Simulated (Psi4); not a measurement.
Input for Psi4:
```
memory 2 GB

molecule mol {
1 1
  C    -0.011662   -0.089453   -1.265135
  C    -0.007575   -0.000083   -0.007408
  H     0.048658    0.768160   -1.928123
  H    -0.057038   -1.033270   -1.799776
  O     0.100241    0.079345    1.196210
  H    -0.678127    0.167568    1.793477
}

set basis 6-311g**
set reference rhf
set freeze_core true
set mp2_type conv
set scf_type pk
set puream true
set d_convergence 1e-8

energy('mp2')
print_variables()
```

Problem. What number of basis functions does Psi4 with MP2/6-311G** give?

Solution. 72

Problem. What is the computed nuclear repulsion energy (MP2/6-311G**)?

Solution. 65.4538 Eh

Problem. What is the computed MP2 correlation energy (MP2/6-311G**)?

Solution. -0.4501 Eh

Problem. Predict the total energy from MP2/6-311G**.

Solution. -152.478858 Ha
